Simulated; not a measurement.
Cost and result for the atomization energy of CH$_{4}$FISi$_{2}$ (9 atoms, 9 bonds).

```csv
atom,x (Å),y (Å),z (Å)
F1,2.056,0.207,-0.817
C2,0.778,-0.319,-0.625
Si3,0.056,0.185,1.031
Si4,-0.585,0.800,-1.444
I5,-2.356,-0.986,-1.313
H6,0.758,-1.375,-0.887
H7,-0.795,-0.761,1.779
H8,0.994,0.979,1.856
H9,-0.907,1.270,0.421
```

The species carries charge 0 and has multiplicity 1. Correlated methods include outer-core shells of I, which these sets cover unevenly. I takes the def2 core potential. The bonds changed during the relaxation, so this is another structure than the one it started from. The geometry is a stationary point of PBE0-D4/def2-TZVP. Program: an electronic-structure code. All runs use 4 threads of an Arm Neoverse V2 on a shared host. Times are those of one run each, without the atoms' runs, and a repeat can differ threefold. Electronic energies, without spin–orbit coupling; frozen cores. CCSD(T)/CBS adds CCSD(T) − MP2 in def2-TZVPP to the MP2 limit, and its time is that of the two runs behind it. T1 = 0.013. With those shells the extrapolation isn't a true limit. B3LYP takes the VWN-RPA correlation (the form of Gaussian; ORCA's B3LYP/G). HSE06 is the plane-wave form, built on full-range PBE exchange.

CCSD(T)/CBS is a level of theory with its own doubt, some kJ/mol a heavy atom from the limit and from the frozen cores, so smaller differences don't rank the functionals.

```tsv
level	functions	wall time
LDA (SPW92)/def2-TZVPP	252	1.6 s
BLYP-D4/def2-TZVPP	252	2.4 s
PBE0-D4/def2-TZVPP	252	3.8 s
HSE06-D4/def2-TZVPP	252	4.1 s
CAM-B3LYP-D4/def2-TZVPP	252	4.3 s
B3LYP-D4/def2-TZVPP (with forces)	252	5.5 s
r2SCANh-D4/def2-TZVPP	252	6.5 s
CCSD(T)/def2-SVP	110	8 s
ωB97X-V/def2-TZVPP	252	9.5 s
ωB97M-V/def2-TZVPP (with forces)	252	15 s
MP2/def2-QZVPP	456	24 s
CCSD(T)/def2-TZVPP	252	4.2 min
CCSD(T)/CBS(def2)	–	4.6 min
```

What atomization energy does each give, and how far from CCSD(T)/CBS? (Best estimate.)

The calculation gave: 
```csv
level,atomization (kJ/mol),difference from CCSD(T)/CBS,per bond
LDA (SPW92)/def2-TZVPP,3236.7,442.2,49.1
BLYP-D4/def2-TZVPP,2775.3,-19.2,-2.1
PBE0-D4/def2-TZVPP,2790.5,-4.0,-0.4
HSE06-D4/def2-TZVPP,2793.3,-1.2,-0.1
CAM-B3LYP-D4/def2-TZVPP,2773.4,-21.1,-2.3
B3LYP-D4/def2-TZVPP (with forces),2774.3,-20.2,-2.2
r2SCANh-D4/def2-TZVPP,2776.8,-17.7,-2.0
CCSD(T)/def2-SVP,2560.7,-233.8,-26.0
ωB97X-V/def2-TZVPP,2798.4,3.9,0.4
ωB97M-V/def2-TZVPP (with forces),2795.7,1.2,0.1
MP2/def2-QZVPP,2804.7,10.2,1.1
CCSD(T)/def2-TZVPP,2695.1,-99.4,-11.0
CCSD(T)/CBS(def2),2794.5,0.0,0.0
```

Leaving LDA and LC-ωPBE aside and taking each functional with its dispersion term where it has one, the values, not all of them listed here, spread over 158.1 kJ/mol, from BHLYP-D4 to PBE-D4. LDA lies +417.8 kJ/mol from PBE without D4, its usual overbinding. From BLYP to BHLYP (50 % exact exchange), in def2-TZVPP and without D4, the atomization energy moves by −63.8 kJ/mol: exact exchange takes away binding that semilocal exchange gives to molecules. At CCSD(T), def2-SVP lies −233.8 kJ/mol from the extrapolated value and def2-TZVPP −99.4 kJ/mol: correlation converges slowly with the basis, and small sets miss more of it in the bonded molecule than in its fragments.

Spin–orbit coupling would lower the free I atoms strongly, and the atomization energy with them, by more than many differences here.
